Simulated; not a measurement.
A set of 12 reactions (redistribution), with CCSD(T)/CBS values in kJ/mol:

| reaction | ΔE |
| --- | --- |
| `N[Si](Cl)(Cl)Cl` + `C[SiH2][SiH](N)O` → `N[SiH](O)[Si](N)(Cl)Cl` + `C[SiH2]Cl` | -12.0 |
| `[F][Mo]([F])([F])(=[S])[Cl]` + `[OH][GaH][SeH]` → `[OH][Mo]([F])([F])(=[S])[Cl]` + `[F][GaH][SeH]` | -8.4 |
| `[CH3][Ga]([CH3])[TeH]` + `O=CBO[SiH3]` → `[CH3][Ga]([CH3])[O][SiH3]` + `O=CB[TeH]` | 97.3 |
| `N#[C][GeH]([C]#N)[C]#N` + `BF` → `N#[C][GeH2][C]#N` + `N#CBF` | -48.5 |
| `C[CH2][Mg][CH3]` + `[NH2][Mg][O][SiH3]` → `[CH3][Mg][O][SiH3]` + `C[CH2][Mg][NH2]` | -9.0 |
| `C[O][Mo](=[O])([Cl])([Cl])[Cl]` + `[OH][Al]([F])[SiH3]` → `C[O][Mo](=[O])([OH])([Cl])[Cl]` + `[F][Al]([SiH3])[Cl]` | -7.8 |
| `CCO[Si](C)(OCC)OCC` + `CBS` → `CCO[Si](C)(C)OCC` + `CCOBS` | -12.6 |
| `[CH3][Al]([SiH3])[CH2]O` + `C[NH][GeH3]` → `C[NH][Al]([CH3])[SiH3]` + `O[CH2][GeH3]` | -95.4 |
| `ClBCl` + `N[SiH2]C[SiH](N)Cl` → `N[SiH2]CBCl` + `N[SiH](Cl)Cl` | -12.6 |
| `F[SiH2][AlH2]` + `[SiH3][N]([SiH3])[GaH2]` → `F[SiH2][N]([SiH3])[GaH2]` + `[AlH2][SiH3]` | -40.6 |
| `B[C@@H]1C[Si@@H]1F` + `FCC[SiH3]` → `BCC[SiH3]` + `F[C@H]1C[Si@@H]1F` | 81.9 |
| `CO[SiH2]S[SiH2]Cl` + `CC1B[SiH2]1` → `CO[SiH2]S[SiH3]` + `CC1[SiH2]B1Cl` | 14.6 |

Isolated molecules relaxed with PBE0-D4/def2-TZVP; ΔE leaves out vibrations. CCSD(T)/CBS is the MP2 limit (def2-TZVPP, def2-QZVPP) plus CCSD(T) − MP2 in def2-TZVPP, frozen cores. This one scheme is used for every species. DFT in def2-TZVPP. B3LYP here is the variant with VWN-RPA as its local correlation; programs differ in this. Elements past krypton have def2 core potentials. For Ga, Ge, Mg, Mo, Se, Te outer-core shells are correlated without core-valence functions, which leaves a few kJ/mol of doubt a bond. Scalar relativity is left out up to krypton. One conformer a species, not always the lowest.

(1) Give the mean, mean absolute and largest difference (level minus CCSD(T)/CBS, kJ/mol) for: r2SCAN-D4, ωB97X-V, ωB97M-V, PBE, r2SCAN, PBE0, B3LYP, HF/def2-TZVPP, SCS-MP2/def2-TZVPP, CCSD/def2-TZVPP, CCSD(T)/def2-TZVPP, MP2/def2-QZVPP, SCS-MP2/def2-QZVPP, CCSD/CBS(def2). (Best estimate.)

The largest T1 diagnostic in the set is 0.025, for `C[O][Mo](=[O])([Cl])([Cl])[Cl]` (customary mark 0.02).

CCSD(T)/CBS is a level of theory with its own doubt, and the functionals carry their triple-zeta basis error, so these figures describe this set and don't rank the functionals.

Answers

(1) The calculation gave: 
```tsv
level	mean	mean absolute	largest
r2SCAN-D4	-2.0	2.9	-8.1
ωB97X-V	-1.1	2.6	-11.9
ωB97M-V	-0.2	2.3	8.8
PBE	-3.0	4.4	-9.7
r2SCAN	-2.2	3.2	-8.9
PBE0	-2.1	3.1	-8.3
B3LYP	-2.3	3.0	-8.0
HF/def2-TZVPP	-1.3	6.6	-15.8
SCS-MP2/def2-TZVPP	1.0	2.5	9.3
CCSD/def2-TZVPP	-0.6	1.8	-5.6
CCSD(T)/def2-TZVPP	-0.3	2.2	5.2
MP2/def2-QZVPP	1.7	2.6	15.9
SCS-MP2/def2-QZVPP	1.2	2.1	9.9
CCSD/CBS(def2)	-0.3	1.3	-3.6
```

Wall-clock times of runs on species here (4 to 29 atoms): PBE0-D4/def2-TZVPP single point (48 runs), 0.3 to 29 s each on 2 to 5 threads, plus one NVIDIA H100 GPU for 9 of the runs; B97M-V/def2-TZVPP single point (35 runs), 1.1 to 18 s each on 2 to 4 threads, plus one NVIDIA H100 GPU for 4 of the runs; MP2/def2-QZVPP single point (43 runs), 4.7 to 53 s each on 2 to 5 threads, plus one NVIDIA H100 GPU for 9 of the runs; CCSD(T)/def2-TZVPP single point (48 runs), 0.8 s to 23 min each on 2 to 5 threads, plus one NVIDIA H100 GPU for 11 of the runs. They ran on various AMD EPYC, Arm Neoverse and Intel Xeon processors (where recorded). Some hosts and some GPUs were shared with other jobs. The program was a development build.
